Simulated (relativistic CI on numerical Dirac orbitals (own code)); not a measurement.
Radial Dirac CI calculation of Lv XXXIV.

Command:

```sh
python run_levels.py task.json out
```

Input:

```
atom Lv  Z=116  charge=33  electrons=83
nucleus A=293  rms_radius_fm=6.1226
hamiltonian dirac-coulomb  breit=on  qed=on  c_scale=1
orbitals kli  potential=per-configuration
slater_scale 1
correlation none
mixing on
grid step=0.0125 r_max=7.6
scf mixing=0.4 start=green max_iterations=150 tolerance=2e-08 node_fill=0.05
configurations
  [Xe] 4f14 5d10 5f3 6s2
  [Xe] 4f14 5d10 5f5
  [Xe] 4f14 5d10 5f4 6s
end
```

Output:

```
SCF 1: [Xe] 4f14 5d10 5f3 6s2
 iter      energy (Ha)   residual   last orbital (Ha)
    1    -51014.129606   9.82e+00    -60.10002
    2    -51567.473650   4.84e+00    -46.98153
    3    -51729.475356   4.89e-01    -36.59460
    4    -51731.656532   1.96e-01    -36.88769
    5    -51731.672057   1.96e-01    -36.59456
    6    -51731.862716   3.33e-02    -36.16379
    7    -51731.862499   9.07e-03    -36.33971
    8    -51731.862394   1.42e-03    -36.41164
    9    -51731.862613   3.02e-04    -36.40413
   10    -51731.862646   9.35e-05    -36.40269
   11    -51731.862666   2.05e-06    -36.40215
   12    -51731.862666   3.55e-07    -36.40215
   13    -51731.862666   1.70e-08    -36.40215
SCF 2: [Xe] 4f14 5d10 5f5
 iter      energy (Ha)   residual   last orbital (Ha)
    1    -50991.812619   9.88e+00    -74.47517
    2    -51564.327117   4.86e+00    -52.35413
    3    -51729.831521   4.80e-01    -36.39097
    4    -51731.817290   3.09e-01    -37.05963
    5    -51732.399548   2.14e-02    -36.01193
    6    -51732.399663   3.79e-03    -35.96638
    7    -51732.400570   3.97e-04    -35.96326
    8    -51732.400612   7.68e-05    -35.96413
    9    -51732.400606   2.05e-05    -35.96403
   10    -51732.400603   2.50e-07    -35.96398
   11    -51732.400603   5.43e-08    -35.96398
   12    -51732.400603   2.32e-10    -35.96398
SCF 3: [Xe] 4f14 5d10 5f4 6s
 iter      energy (Ha)   residual   last orbital (Ha)
    1    -51003.122886   9.86e+00    -60.10002
    2    -51566.045891   4.85e+00    -46.90462
    3    -51729.721568   4.93e-01    -36.49908
    4    -51732.040342   2.29e-01    -36.83032
    5    -51732.022725   1.85e-01    -36.47072
    6    -51732.190562   2.65e-02    -36.05271
    7    -51732.190545   2.79e-02    -36.04298
    8    -51732.190143   1.79e-02    -36.37027
    9    -51732.190304   9.44e-03    -36.31023
   10    -51732.190451   5.62e-04    -36.24729
   11    -51732.190453   1.82e-04    -36.24460
   12    -51732.190452   1.18e-06    -36.24331
   13    -51732.190452   1.42e-07    -36.24332
   14    -51732.190452   1.02e-07    -36.24332
   15    -51732.190452   3.23e-09    -36.24332
orbital energies (Ha): 5s -68.1217  5p1/2 -63.8220  5p3/2 -52.9280  5d3/2 -46.4363  5d5/2 -44.8019  5f5/2 -36.8301  5f7/2 -36.3878  6s -36.4022
configuration averages (Ha): Dirac-Coulomb, Breit, QED
  5f3 6s2                     -51731.862666   91.881679   64.595825
  5f5                         -51732.400603   91.801662   64.522459
  5f4 6s                      -51732.190452   91.841367   64.559003
levels: no., configuration, term, J, E (cm-1), weight
   1 5f5                    4G*  5/2              0.0  0.35
   2 5f5                    6H*  7/2          67053.5  0.43
   3 5f5                    6H*  5/2          73205.5  0.32
   4 5f5                    4F*  3/2          76908.1  0.37
   5 5f5                    6F*  1/2          84972.2  0.40
   6 5f5                    2L*  15/2         91971.0  0.28
   7 5f5                    6H*  9/2          92289.5  0.28
   8 5f5                    4I*  11/2         99348.9  0.22
   9 5f4 6s                 6I   7/2         101325.0  0.49
  10 5f5                    4L*  13/2        102913.4  0.21
  11 5f5                    6F*  7/2         106450.4  0.22
  12 5f4 6s                 6I   9/2         116694.3  0.24
  13 5f5                    4G*  9/2         118468.4  0.17
  14 5f5                    4P*  5/2         126794.3  0.19
lowest total energy -51577.406698 Ha
end: converged
```

Levels that differ in their count of f electrons can be misplaced by tens of thousands of cm⁻¹.

Run time about 0.64 s of CPU on one thread of Neoverse-N1 (shared host).
